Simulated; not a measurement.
Problem. The actinium ion Ac+, [Rn] 7s2. Method: non-relativistic Kohn-Sham, PBE, spin-polarised, spherical densities, point nucleus; computed with a radial shooting solver on a logarithmic mesh with Libxc functionals. Every spin shell is full or empty, so the densities are truly spherical. Functionals are evaluated on that one density, not self-consistently. Rank these exchange functionals by their error against the exact value of the orbitals, and give that value: LDA, B88, RPBE, PW91, PW86, WC, AM05, SOGGA, G96, EV93, APBE, revTPSS, SCAN, r2SCAN, MVS.

Solution. Exact: -408.185 hartree. From best to worst, with 100 (|E| - |E exact|)/|E exact| (equal figures are ties): SCAN 0.00, PW91 +0.01, MVS +0.02, B88 +0.02, APBE +0.19, r2SCAN -0.24, RPBE -0.27, G96 +0.43, PW86 -0.46, EV93 -0.58, WC -0.63, revTPSS -0.93, SOGGA -1.77, AM05 -3.49, LDA -3.67.

The calculation behind this took 0.47 s (wall time) on one thread (processor not recorded).
